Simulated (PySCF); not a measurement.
Isomers of C5H11ClSi, mass 134.032 u with the commonest isotopes. Method: PBE0/def2-SVPD in PySCF (dipole) on a GFN2-xTB geometry, gas phase. One conformer each, none proved a minimum here; rigid rotors.

Problem. Order these by radius of gyration √(Σ m r²/M), smallest first.
A. `[SiH3:1][C@@H:2]1[CH2:3][CH2:4][CH2:5][C@H:6]1[Cl:7]` with Si1–C2–C3–C4 -165°, C2–C3–C4–C5 25°, C3–C4–C5–C6 0°, C4–C5–C6–Cl7 -148°
B. `[SiH3:1][C@@H:2]1[CH2:3][CH2:4][CH2:5][C@@H:6]1[Cl:7]` with Si1–C2–C3–C4 -166°, C2–C3–C4–C5 38°, C3–C4–C5–C6 -21°, C4–C5–C6–Cl7 115°
C. `[SiH3:1][CH2:2]/[CH:3]=[CH:4]/[CH2:5][CH2:6][Cl:7]` with Si1–C2–C3–C4 108°, C3–C4–C5–C6 122°, C4–C5–C6–Cl7 -179°
D. `[CH2:1]=[C:2]([Cl:3])[SiH2:4][CH:5]([CH3:6])[CH3:7]` with C1–C2–Si4–C5 122°, C2–Si4–C5–C6 178°
E. `[SiH3:1][CH2:2]/[CH:3]=[CH:4]\[CH2:5][CH2:6][Cl:7]` with Si1–C2–C3–C4 88°, C3–C4–C5–C6 -116°, C4–C5–C6–Cl7 178°

Solution. B (1.936 Å), A (2.035 Å), D (2.153 Å), E (2.498 Å), C (2.922 Å).

Problem. Order these by out-of-plane moment Σ m c² = (Ia + Ib − Ic)/2, smallest first.
A. `[SiH3:1][C@@H:2]1[CH2:3][CH2:4][CH2:5][C@@H:6]1[Cl:7]` with Si1–C2–C3–C4 -166°, C2–C3–C4–C5 38°, C3–C4–C5–C6 -21°, C4–C5–C6–Cl7 115°
B. `[SiH3:1][CH2:2]/[CH:3]=[CH:4]\[CH2:5][CH2:6][Cl:7]` with Si1–C2–C3–C4 88°, C3–C4–C5–C6 -116°, C4–C5–C6–Cl7 178°
C. `[SiH3:1][CH2:2]/[CH:3]=[CH:4]/[CH2:5][CH2:6][Cl:7]` with Si1–C2–C3–C4 108°, C3–C4–C5–C6 122°, C4–C5–C6–Cl7 -179°
D. `[CH3:1][CH:2]([CH3:3])[SiH2:4]/[CH:5]=[CH:6]\[Cl:7]` with C1–C2–Si4–C5 -178°, C2–Si4–C5–C6 -70°
E. `[SiH3:1][C@@H:2]1[CH2:3][CH2:4][C@@H:5]([Cl:6])[CH2:7]1` with Si1–C2–C3–C4 -160°, C2–C3–C4–C5 15°, C3–C4–C5–Cl6 -107°, C4–C5–C7–C2 -34°
F. `[CH2:1]=[C:2]([Cl:3])[SiH2:4][CH:5]([CH3:6])[CH3:7]` with C1–C2–Si4–C5 122°, C2–Si4–C5–C6 178°
G. `[SiH3:1][C@@H:2]1[CH2:3][CH2:4][CH2:5][C@H:6]1[Cl:7]` with Si1–C2–C3–C4 -165°, C2–C3–C4–C5 25°, C3–C4–C5–C6 0°, C4–C5–C6–Cl7 -148°

Solution. G (16.60 u·Å²), C (20.16 u·Å²), B (29.42 u·Å²), A (33.26 u·Å²), E (38.73 u·Å²), F (76.53 u·Å²), D (76.97 u·Å²).

Problem. Order these by rotational constant C, largest first.
A. `[SiH3:1][CH2:2]/[CH:3]=[CH:4]\[CH2:5][CH2:6][Cl:7]` with Si1–C2–C3–C4 88°, C3–C4–C5–C6 -116°, C4–C5–C6–Cl7 178°
B. `[CH2:1]=[C:2]([Cl:3])[SiH2:4][CH:5]([CH3:6])[CH3:7]` with C1–C2–Si4–C5 122°, C2–Si4–C5–C6 178°
C. `[SiH3:1][C@@H:2]1[CH2:3][CH2:4][C@@H:5]([Cl:6])[CH2:7]1` with Si1–C2–C3–C4 -160°, C2–C3–C4–C5 15°, C3–C4–C5–Cl6 -107°, C4–C5–C7–C2 -34°
D. `[CH3:1][CH:2]([CH3:3])[SiH2:4]/[CH:5]=[CH:6]\[Cl:7]` with C1–C2–Si4–C5 -178°, C2–Si4–C5–C6 -70°
E. `[SiH3:1][C@@H:2]1[CH2:3][CH2:4][CH2:5][C@@H:6]1[Cl:7]` with Si1–C2–C3–C4 -166°, C2–C3–C4–C5 38°, C3–C4–C5–C6 -21°, C4–C5–C6–Cl7 115°
F. `[SiH3:1][CH2:2]/[CH:3]=[CH:4]/[CH2:5][CH2:6][Cl:7]` with Si1–C2–C3–C4 108°, C3–C4–C5–C6 122°, C4–C5–C6–Cl7 -179°

Solution. E (1078 MHz), B (927.9 MHz), D (909.3 MHz), C (859.2 MHz), A (626.4 MHz), F (449.6 MHz).

```tsv
SMILES	point group	Ia (u·Å²)	Ib (u·Å²)	Ic (u·Å²)	κ	μa (D)	μb (D)	μc (D)
C=C(Cl)[SiH2]C(C)C	C1	185.63	512.06	544.63	-0.93	0.85	0.91	0.57
[SiH3]C/C=C/CCCl	C1	100.25	1064.01	1123.94	-0.99	2.26	0.71	0.58
[SiH3]C/C=C\CCCl	C1	187.47	678.16	806.79	-0.89	1.97	1.25	0.35
[SiH3][C@@H]1CCC[C@@H]1Cl	C1	229.10	306.43	469.01	0.01	1.62	1.38	0.90
[SiH3][C@@H]1CC[C@@H](Cl)C1	C1	144.56	521.08	588.19	-0.92	0.94	1.31	0.96
[SiH3][C@@H]1CCC[C@H]1Cl	C1	275.75	296.01	538.55	0.72	0.07	2.30	0.22
CC(C)[SiH2]/C=C\Cl	C1	189.27	520.44	555.78	-0.93	0.21	0.76	0.83
```

Run times: 7 timed runs behind this (TDDFT PBE0/def2-SVPD; inputs of 18 atoms) needed 45 s to 1.9 min of wall time each (median 99 s), on one thread of various Arm Neoverse processors. The hosts were shared with other jobs.
